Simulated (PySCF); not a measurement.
System: H2Se, singlet: map of symmetric stretch and bend. Scanned: Se-H bond length and H-Se-H angle.

Method: RHF/def2-TZVP (PySCF 2.14.0).

Energy in eV above the lowest grid point; x is the Se-H bond length (Å), y the H-Se-H angle (°).

```
|98889999999|
|98888999999|
|97777899999|
|86555678999|
|74434567899|
|63223345789|
|42111234678|
|41001124567|
|31000123567|
|31000123467|
|31000123567|
|52101234567|
```
Scale: ten equal steps from 0.0 (start of '0') to 4.4 (end of '9'), in the order '0123456789'; x runs from 1.24 to 1.97, y from 70.0 (bottom) to 180 (top).

Values above 4 eV are shown as the top step.

### Question
Where are the minima of this surface on the grid?

### Answer
Points that lie below all their neighbours on the grid: x = 1.48, y = 93 (0.000 eV).
